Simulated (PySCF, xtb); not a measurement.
C2H8FNSi2, SMILES N[Si@H]1[SiH2]C[C@@H]1F. Other conformers were not sampled.

Harmonic wavenumbers (cm⁻¹) from GFN2-xTB in xtb at its own minimum, in rising order: 63, 125, 147, 188, 258, 334, 386, 412, 425, 480, 489, 517, 602, 629, 654, 729, 743, 801, 813, 897, 970, 1028, 1071, 1191, 1222, 1298, 1478, 1518, 2174, 2216, 2239, 2893, 2989, 3005, 3460, 3501.

Question: What does PBE-D3(BJ)/def2-SVP run with PySCF give at its own minimum? (An estimate is asked for; the answer gives what the named calculation found.)

Answer: 107, 142, 167, 229, 272, 314, 338, 379, 417, 447, 519, 603, 619, 665, 682, 721, 810, 848, 875, 904, 951, 1004, 1034, 1094, 1189, 1299, 1376, 1485, 2147, 2154, 2169, 2923, 2980, 3052, 3499, 3599. Paired by order, the mean absolute difference is 39 cm⁻¹ and the zero-point energies are 60.0 and 60.1 kcal/mol.
